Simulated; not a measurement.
## Abstraction of Cl: C2H7ClSi2 + CCl2F → C2H7Si2 + CCl3F

Gas-phase species: C2H7ClSi2 `C=C[SiH]([SiH3])Cl`, singlet; CCl2F (dichlorofluoromethyl radical) `F[C](Cl)Cl`, doublet; C2H7Si2 `C=C[SiH][SiH3]`, doublet; CCl3F (trichlorofluoromethane) `FC(Cl)(Cl)Cl`, singlet. A radical takes Cl: the energy is the difference in strength between the Si–Cl bond broken and the C–Cl bond made.

Shapes, held fixed at every level: PBE0-D4/def2-TZVP. Flexible molecules stand in one conformer, not always the lowest. Programs: an electronic-structure code. The zero-point and thermal change to 298 K, harmonic and unscaled (PBE0-D4/def2-TZVP), is -2.4 kJ/mol.

```
               level                    kind  ΔH(298 K) (kJ/mol)
       HF/def2-TZVPP            Hartree–Fock              +166.6
r2SCAN-D4/def2-TZVPP                meta-GGA              +130.2
 BHLYP-D4/def2-TZVPP           global hybrid              +147.8
  PBE0-D4/def2-TZVPP           global hybrid              +128.0
  wB97M-V/def2-TZVPP  range-separated hybrid              +130.7
  wB97X-V/def2-TZVPP  range-separated hybrid              +137.4
   B2PLYP/def2-TZVPP           double hybrid              +137.1
```

B2PLYP/def2-TZVPP gives ΔH(298 K) = +137.1 kJ/mol; the levels span +128.0 to +166.6. The median of the levels is +137.1. No measured value is set beside it here. Spin contamination: C2H7Si2 (⟨S²⟩ up to 0.91). Open shells run unrestricted.

Timing: 32 timed runs behind this (inputs of 4 to 12 atoms) took 2.1 s to 3.8 min of wall time each (median 4.9 s), on 2 to 4 threads of various Arm Neoverse and Intel Xeon processors (where recorded). Some hosts were shared with other jobs. The program was a development build.
